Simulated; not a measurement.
Q: Charge is removed step by step from the 4s level of Cd2+, starting from [Kr] 4d10. Method: scalar-relativistic Kohn-Sham, PBE, spin-unpolarised, spherical densities, finite nucleus; Fermi nuclear charge, rms radius 4.6087 fm; computed with a radial shooting solver on a logarithmic mesh with Libxc functionals. At the starting occupation the eigenvalue is -124.82 eV. Estimate the energy to remove one whole electron from this level, the eigenvalue at the end, and how far E(n) bends from a straight line.

A: Delta-SCF 133.91 eV; final eigenvalue -143.37 eV; the deviation from the straight line is -2.320 eV at 0.5 electron removed, the largest on the grid computed. Slater's transition state (half an electron removed) gives 133.89 eV. Integrating minus the eigenvalue over the occupation (Janak's theorem) gives 133.96 eV. In this scalar-relativistic scheme the density is built from large components alone, so the theorem holds only approximately. The mean slope of the eigenvalue, de/dn, is 18.6 eV per electron.

Timing: 5 timed runs behind this took 0.12 to 0.14 s of wall time each (median 0.13 s), on one thread (processor not recorded).
